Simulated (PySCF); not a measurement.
# Core-level binding energies of `[SiH3]C[SiH2][SiH2][SiH3]`

Compound: CH₁₂Si₄.
Structure used (PBE0-D3(BJ)/def2-SVP), in Å, numbered top down from 1:
```xyz
17
CH12Si4 angstrom
Si     1.8446    0.9125    1.3719
C      1.7187   -0.8051    0.6146
Si     0.2173   -1.0742   -0.4979
Si    -1.7843   -0.4542    0.5752
Si    -2.2045    1.8426    0.3375
H      3.1599    1.1062    2.0566
H      1.6945    1.9633    0.3181
H      0.7530    1.0977    2.3773
H      1.6811   -1.5432    1.4342
H      2.6294   -1.0188    0.0293
H      0.3554   -0.2455   -1.7382
H      0.1322   -2.5103   -0.9155
H     -1.7319   -0.8290    2.0254
H     -2.9270   -1.1933   -0.0528
H     -2.1888    2.1880   -1.1182
H     -3.5453    2.1967    0.8986
H     -1.1620    2.6579    1.0311
```

Level of theory: delta-SCF UKS SCAN, pcX-2 on the ionised atom, pcseg-1 elsewhere, spin-free X2C in PySCF. Each binding energy is the total energy of the core-ionised species, with the hole localised on one atom, minus that of the ground state; both are solved self-consistently, so orbital relaxation is included.

Q: What binding energy does each computed site have?

A: 
| atom(s) | environment | level | binding energy (eV) | 2p1/2 (eV) | above the level's lowest (eV) | count |
| --- | --- | --- | --- | --- | --- | --- |
| Si4 | SiH2 silicon | Si 2p3/2 | 106.06 | 106.69 | 0.00 | 1 |
| Si3 | SiH2 silicon | Si 2p3/2 | 106.26 | 106.88 | +0.20 | 1 |
| Si5 | SiH3 silicon | Si 2p3/2 | 106.35 | 106.97 | +0.29 | 1 |
| Si1 | SiH3 silicon | Si 2p3/2 | 106.65 | 107.28 | +0.59 | 1 |
| C2 | sp3 carbon bound to silicon | C 1s | 289.95 | – | 0.00 | 1 |
| Si4 | SiH2 silicon | Si 1s | 1845.73 | – | 0.00 | 1 |
| Si3 | SiH2 silicon | Si 1s | 1846.00 | – | +0.27 | 1 |
| Si5 | SiH3 silicon | Si 1s | 1846.07 | – | +0.34 | 1 |
| Si1 | SiH3 silicon | Si 1s | 1846.43 | – | +0.70 | 1 |

The listed Si 1s values span 0.70 eV, from Si4 (bonded to 2 H and 2 Si) to Si1 (bonded to C and 3 H).

Lowest listed Si 2p3/2: Si4, bonded to 2 H and 2 Si. Highest, 0.59 eV above it: Si1, bonded to C and 3 H. Summing the Pauling electronegativity differences to the bonded atoms, each weighted by its formal bond order, gives +0.60 for the lowest site and +1.55 for the highest; no listed site has a larger sum than the highest.

Q: Which photon energy gives electrons from Si 2p3/2 of Si5 a kinetic energy of 150 eV, and what is their de Broglie wavelength?

A: hν = 106.35 + 150 = 256.35 eV, recoil neglected; λ = 12.264 Å/√(E/eV) = 1.00 Å.

Q: Which photon wavelength matches the Si 2p3/2 of Si5 threshold?

A: λ = hc/E = 12398.42 eV Å / 106.35 eV = 116.581 Å.

The 2p values add to the ΔSCF energy of one spin-free hole a correction within the shell (spin–orbit coupling, ligand field). 2p1/2 minus 2p3/2 (ligand field included): Si 0.62 eV. One conformer (not necessarily the lowest) at the PBE0-D3(BJ)/def2-SVP geometry, without solvent, vibrations or thermal averaging.

On one thread, Intel Xeon at 2.50 GHz (x86_64), shared host with 64 logical CPUs at a one-minute load of 55, this took 3.5 min of wall time and 0.68 GiB of memory at its peak.
